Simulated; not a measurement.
Th, 90 electrons, occupied as [Rn] 6d1 7s2 7d1 (not the ground configuration).

Method: scalar-relativistic Kohn-Sham, r2SCAN, spin-polarised, spherical densities, finite nucleus; open shells are filled with parallel spins first (spin-orbit coupling, left out, can overturn this in heavy ions); meta-GGA in the generalised Kohn-Sham scheme; Fermi nuclear charge, rms radius 5.7848 fm; computed with a radial shooting solver on a logarithmic mesh with Libxc functionals.

Energy parts (hartree):
part                       energy
total                 -26436.4421
kinetic                30783.4564
electron-nucleus      -66622.5070
Hartree                 9856.1931
exchange-correlation    -453.5845

Orbitals (lengths in bohr, moments of r in powers of bohr; <r^-3> diverges for s and p1/2):
| orbital | occ. | eigenvalue (hartree) | <1/r> | <r^-3> | <r^4> | <r> |
|---|---|---|---|---|---|---|
| 1s down | 1 | -4043.953 | 117.9 | - | 2.204e-07 | 0.01410 |
| 1s up | 1 | -4043.953 | 117.9 | - | 2.204e-07 | 0.01410 |
| 2s up | 1 | -751.3794 | 27.80 | - | 0.00003049 | 0.05922 |
| 2s down | 1 | -751.3784 | 27.80 | - | 0.00003049 | 0.05922 |
| 2p up | 3 | -629.1117 | 23.49 | 43300 | 0.00002718 | 0.05487 |
| 2p down | 3 | -629.1109 | 23.49 | 43300 | 0.00002718 | 0.05487 |
| 3s up | 1 | -188.9928 | 10.28 | - | 0.001075 | 0.1526 |
| 3s down | 1 | -188.9926 | 10.28 | - | 0.001075 | 0.1526 |
| 3p up | 3 | -154.7226 | 9.053 | 10440 | 0.001264 | 0.1564 |
| 3p down | 3 | -154.7224 | 9.053 | 10440 | 0.001264 | 0.1564 |
| 3d up | 5 | -123.8232 | 8.411 | 1179 | 0.0009766 | 0.1423 |
| 3d down | 5 | -123.8226 | 8.411 | 1179 | 0.0009766 | 0.1423 |
| 4s up | 1 | -47.96837 | 4.468 | - | 0.02202 | 0.3317 |
| 4s down | 1 | -47.96779 | 4.468 | - | 0.02202 | 0.3317 |
| 4p up | 3 | -36.72012 | 3.958 | 2707 | 0.03026 | 0.3561 |
| 4p down | 3 | -36.71967 | 3.957 | 2707 | 0.03026 | 0.3561 |
| 4d up | 5 | -24.96727 | 3.571 | 277.7 | 0.03857 | 0.3705 |
| 4d down | 5 | -24.96665 | 3.571 | 277.7 | 0.03857 | 0.3705 |
| 4f up | 7 | -12.40544 | 3.219 | 61.05 | 0.04698 | 0.3704 |
| 4f down | 7 | -12.40468 | 3.219 | 61.05 | 0.04697 | 0.3704 |
| 5s up | 1 | -10.74561 | 1.985 | - | 0.4188 | 0.6992 |
| 5s down | 1 | -10.74296 | 1.985 | - | 0.4190 | 0.6993 |
| 5p up | 3 | -7.32321 | 1.721 | 613.4 | 0.6856 | 0.7854 |
| 5p down | 3 | -7.32085 | 1.721 | 613.2 | 0.6864 | 0.7855 |
| 5d up | 5 | -3.58502 | 1.420 | 50.91 | 1.464 | 0.9288 |
| 5d down | 5 | -3.58328 | 1.420 | 50.88 | 1.463 | 0.9289 |
| 6s up | 1 | -1.90278 | 0.8514 | - | 10.14 | 1.544 |
| 6s down | 1 | -1.89672 | 0.8560 | - | 9.905 | 1.536 |
| 6p up | 3 | -1.06236 | 0.6887 | 102.7 | 22.98 | 1.873 |
| 6p down | 3 | -1.04379 | 0.6959 | 105.6 | 22.36 | 1.858 |
| 7s up | 1 | -0.28153 | 0.3391 | - | 360.8 | 3.742 |
| 7s down | 1 | -0.26586 | 0.3267 | - | 394.9 | 3.842 |
| 6d up | 1 | -0.26171 | 0.4484 | 4.828 | 147.7 | 2.854 |
| 6d down | 0 | -0.23025 | 0.4459 | 4.836 | 159.6 | 2.889 |
| 7d up | 1 | -0.02586 | 0.1073 | 0.1911 | 30220 | 11.24 |

The highest occupied level is 7d up at -0.704 eV. The configuration is held as typed, so some empty levels lie below it. The electron density at the nucleus is 5.726e+06 e/bohr^3 (large components only). The density falls to 0.001 e/bohr^3 at r = 5.20 bohr. The spin density at the nucleus is 5.43 e/bohr^3 (1s 0.14, 2s -0.60, 3s 0.05, 4s 0.79, 5s -0.25, 6s -14.46, 7s 19.77).

Timing: the run behind this took 0.29 s (wall time) on one thread (processor not recorded).
